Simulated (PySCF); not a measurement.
Work out the structure from these simulated measurements.

Formula: C5H10O3.

| Quantity | Value |
| --- | --- |
| Triplet | lowest triplet excitation (Tamm–Dancoff): 7.47 eV [TDA PBE0/def2-SVPD] |
| NMR, other nuclei | isotropic shieldings of nuclei other than C and H, by class: 216 (2 O), 234 (1 O) ppm [GIAO PBE0/pcSseg-1] |
| 1H NMR | chemical shifts (computed TMS as zero) by class: 5.41 (2 H), 5.16 (2 H), 4.60 (1 H), 1.71 (2 H), 0.99 (3 H) ppm [GIAO PBE0/pcSseg-1] |
| 13C NMR | chemical shifts (computed TMS as zero) by class: 107.2 (1 C), 96.3 (2 C), 32.9 (1 C), 10.3 (1 C) ppm [GIAO PBE0/pcSseg-1] |
| UV, strongest line | among the 8 lowest singlet transitions: S5 at 8.41 eV (147 nm, f = 0.127) [TDDFT PBE0/def2-SVPD] |
| UV, first state | lowest singlet excitation: 7.80 eV (159 nm, f = 0.064) [TDDFT PBE0/def2-SVPD] |
| Rotational structure | rotational constants A, B, C: 4.568, 1.470, 1.190 GHz [GFN2-xTB] |
| Dipole | 1.82 D [PBE0/def2-SVPD] |

The electronic properties come from PySCF, for the isolated species, density fitting. Levels stand in brackets. Geometry: GFN2-xTB, one conformer, isolated molecule. NMR values are class means; diastereotopic atoms form classes of their own.

Question: What is the compound? Reason from the data.

Answer: Numbering: `[CH3:1][CH2:2][CH:3]1[O:4][CH2:5][O:6][CH2:7][O:8]1`. Its formula, C5H10O3, gives 1 degree of unsaturation: 1 ring and 0 π bonds in the structure found. 5 carbons fall into 4 classes; from least to most shielded: sp3 carbon bearing two oxygens [C3] (107.2 ppm), sp3 carbon bearing two oxygens [C5/C7] (96.3 ppm, 2 C), chain CH2 carbon [C2] (32.9 ppm), methyl carbon [C1] (10.3 ppm). Hydrogen classes from least to most shielded: 2 H on 2 like atoms (sp3 carbon bearing two oxygens), C5/C7 (5.41 ppm), 2 H on 2 like atoms (sp3 carbon bearing two oxygens), C5/C7 (5.16 ppm), 1 H on an sp3 carbon bearing two oxygens, C3 (4.60 ppm), 2 H on a chain CH2 carbon, C2 (1.71 ppm), 3 H on a methyl carbon, C1 (0.99 ppm). The other shieldings belong to: 216 ppm, cyclic ether oxygen [O4/O8]; 234 ppm, cyclic ether oxygen [O6]. The optimised geometry has point group C1 and is an asymmetric top. Structure: `CCC1OCOCO1`. Computed isomers that give other values at the same levels: `COCOCC(C)=O` (13C chemical shifts (computed TMS as zero) by class: 214.8 (1 C), 98.7 (1 C), 75.5 (1 C), 56.5 (1 C), 22.7 (1 C) ppm); `CO[C@H](C)OC(C)=O` (13C chemical shifts (computed TMS as zero) by class: 176.7 (1 C), 97.3 (1 C), 59.1 (1 C), 23.4 (1 C), 23.4 (1 C) ppm); `OCC1COCOC1` (lowest singlet excitation: 7.02 eV (177 nm, f = 0.004)). The assignments are read from this structure; whether some other isomer fits the data as well wasn't checked.

Wall times with 18 atoms in the input: PBE0/pcSseg-1 NMR shielding (3 runs), 21 to 43 s each; TDDFT PBE0/def2-SVPD (2 runs), 89 s to 1.8 min each. They ran on one thread of Arm Neoverse N1 or Intel Xeon Platinum 8259CL (where recorded). The times give a sense of scale, and aren't a controlled comparison. Some hosts were shared, so the times are rough.
